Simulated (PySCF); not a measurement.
Shieldings and the share of exact exchange

Molecule: SMILES CC#[N+][GaH2-][CH3], C₃H₈GaN.

Bonds (- single, = double, # triple, : aromatic): C1-C2 1.447 Å, C2#N3 1.152 Å, N3-Ga4 2.163 Å, Ga4-C5 1.985 Å. C1 carries H6, H7, H8; Ga4 carries H9, H10; C5 carries H11, H12, H13. Formal charges: N3 +1, Ga4 -1.

GIAO shieldings (ppm, equivalent atoms averaged) in PySCF 2.14 on the PBE0-D3(BJ)/def2-SVP geometry, basis pcSseg-1, gas phase, non-relativistic:

| functional | exact exchange (%) | σ(Ga4) |
| --- | --- | --- |
| BLYP | 0 | 1384.5 |
| BP86 | 0 | 1382.6 |
| PBE | 0 | 1389.4 |
| B3LYP | 20 | 1432.8 |
| PBE0 | 25 | 1451.6 |
| mPW1PW91 | 25 | 1447.3 |
| HF | 100 | 1634.0 |

Question: Fit each shielding as a line in the percentage of exact exchange.

Answer: σ(Ga4) = 1385.6 + 2.49 x (rms 2.6 ppm). The functionals also differ in their semilocal parts, which the line can't hold; Hartree–Fock has no correlation at all.

Question: What does the line predict for BHandHLYP (50 %), and what does the run give?

Answer: σ(Ga4): 1510.1 predicted, 1508.3 computed ppm.

Cost: 8 timed runs behind this (inputs of 13 atoms) took 4.8 to 29 s of wall time each (median 12 s), on one thread of various AMD EPYC and Arm Neoverse processors. Among them: HF/pcSseg-1 NMR shielding, 4.8 s; PBE0/pcSseg-1 NMR shielding, 29 s. This isn't a like-for-like benchmark. The hosts were shared, so the times are rough.
